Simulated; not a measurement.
Se(OMe)(SeH) (CH4OSe2), SMILES CO[Se][SeH].

Geometry optimised at ωB97X-D3(BJ)/def2-SVP. The values are those of a single conformer.

Two levels are set side by side: PBE/def2-SVPD and CAM-B3LYP/def2-SVPD. Energy differences of separate SCF runs at the same geometry; the states with an electron removed or added have multiplicity 2 and 2. Differences are taken from unrounded values.

```
quantity                            PBE
---------------------------------  ----
vertical ionisation energy (eV)    8.72
vertical singlet–triplet gap (eV)  3.29
```

Q: These are the PBE values. What does CAM-B3LYP give? (An estimate is asked for; the answer gives what the named calculation found.)

A: 
| quantity | CAM-B3LYP | PBE minus CAM-B3LYP |
|---|---|---|
| vertical ionisation energy (eV) | 9.07 | -0.35 |
| vertical singlet–triplet gap (eV) | 3.50 | -0.20 |
